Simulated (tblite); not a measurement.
Species: C7H15P.
Structure used (GFN2-xTB), in Å, numbered top down from 1:
```
atom  x, y, z in Å
C1     3.4981    0.6163    0.4633
C2     2.2853   -0.2054    0.8826
C3     1.3222   -0.4211   -0.2806
P4    -0.1639   -1.4136    0.2576
C5    -1.2891   -1.0184   -1.1936
C6    -1.7925    0.2807   -0.5398
C7    -3.2949    0.4962   -0.6145
C8    -1.2461   -0.0047    0.8700
H9     4.0421    0.1150   -0.3345
H10    3.1904    1.5961    0.1028
H11    4.1738    0.7567    1.3038
H12    2.6123   -1.1763    1.2620
H13    1.7652    0.3049    1.6975
H14    1.0083    0.5376   -0.7007
H15    1.8219   -0.9927   -1.0686
H16   -2.0798   -1.7652   -1.2759
H17   -0.8022   -0.9140   -2.1626
H18   -1.2932    1.1494   -0.9767
H19   -3.5795    1.3878   -0.0586
H20   -3.8226   -0.3568   -0.1921
H21   -3.6101    0.6192   -1.6490
H22   -2.0199   -0.3839    1.5386
H23   -0.7307    0.8194    1.3620
```

Method: GFN2-xTB as coded in tblite; computed harmonic values from a numerical Hessian at the method's own geometry, unscaled. Against measured fundamentals such values can be off by several per cent, at times by over 20. One conformer, not necessarily the lowest.

Harmonic wavenumbers (cm⁻¹): 54.2, 77.2, 87.2, 130.7, 218.2, 223.1, 243.5, 256.8, 334.3, 351.8, 423.8, 519.9, 706.1, 714.0, 743.9, 754.8, 772.3, 835.3, 876.3, 887.6, 946.3, 958.6, 980.4, 998.4, 1019.0, 1080.9, 1108.1, 1114.7, 1137.9, 1175.7, 1177.5, 1203.8, 1214.9, 1219.4, 1270.6, 1274.6, 1325.5, 1339.9, 1410.0, 1415.5, 1437.9, 1446.7, 1450.2, 1495.1, 1498.0, 1502.2, 1503.7, 1506.3, 2937.3, 2944.0, 2950.0, 2959.4, 2974.0, 2977.8, 2980.1, 2983.9, 2986.1, 3023.1, 3025.0, 3025.7, 3030.3, 3031.3, 3037.2.

A = 3691, B = 815.0, C = 775.4 MHz; mass 130.091 u (most abundant isotopes); point group C1, symmetry number 1.

Problem. What is the zero-point energy?

Solution. Half the sum of the wavenumbers: 44644 cm⁻¹ = 127.64 kcal/mol.

Problem. What is S at 400 K and 1 bar for an ideal gas of classical rigid rotors and harmonic oscillators?

Solution. Translation 41.99, rotation 30.19, vibration 40.59: S = 112.8 cal/(mol K).

Problem. And Cp and H(400 K) − H(0)?

Solution. Cp = 51.89 cal/(mol K), of which vibrations give 43.94 (their classical limit is 63 R = 125.2); H(400 K) − H(0) = 11.73 kcal/mol without the zero-point energy, 8.55 from vibrations.

Problem. Blend soft modes into free rotors: weight 1/[1 + (100 cm⁻¹/ν̃)⁴] for the oscillator and the rest for a rotor with moment μB/(μ + B), μ = h/(8π²ν), B = 10⁻⁴⁴ kg m². What vibrational entropy results?

Solution. 37.58 cal/(mol K) in place of 40.59, which changes −T·S at 400 K by +1.21 kcal/mol.

Problem. How do the functions run with temperature in this model?

Solution. 
```tsv
T (K)	S (cal/(mol K))	Cp (cal/(mol K))	H − H(0) (kcal/mol)	G − H(0) (kcal/mol)	ln q(vib)
150	78.4	24.0	2.40	-9.36	3.01
250	92.9	34.1	5.28	-17.94	5.68
298.15	99.4	39.7	7.06	-22.57	6.96
600	137.8	71.7	24.19	-58.47	15.10
900	170.8	91.3	48.86	-104.90	23.09
```

q(vib) and H(0) count from the zero-point level.

Problem. Which modes carry the vibrational entropy at 400 K?

Solution. 54.2 cm⁻¹: 5.24; 77.2 cm⁻¹: 4.54; 87.2 cm⁻¹: 4.30; 130.7 cm⁻¹: 3.51; 218.2 cm⁻¹: 2.52; 223.1 cm⁻¹: 2.48 cal/(mol K); the other 57 give 18.01 together.

Hindered rotation and anharmonicity are outside this model. Other conformers, if any are populated, would add a mixing term that is left out. The structure is chiral; the term R ln 2 for an equal mix with its mirror image is left out.
